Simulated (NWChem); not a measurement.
|  | SMILES | formula | geometry optimised at |
|---|---|---|---|
| A | [F][Be][SiH3] | BeSiH3F | PBE0/def2-SVP |
| B | [NH2][SnH3] | SnNH5 | PBE0/def2-SVP |
| C | FBI | BHIF | PBE0/def2-SVP |
| D | [F][AlH][SH] | AlH2SF | PBE0/def2-SVP |

Task: Rank by vertical ionisation energy (ΔSCF), lowest first, as NWChem gives it at B3LYP/def2-TZVP; def2 core potentials past Kr. Flexible species stand in one conformer each, which need not be the lowest.

Result: B (9.48 eV), C (10.34 eV), D (10.56 eV), A (10.83 eV)
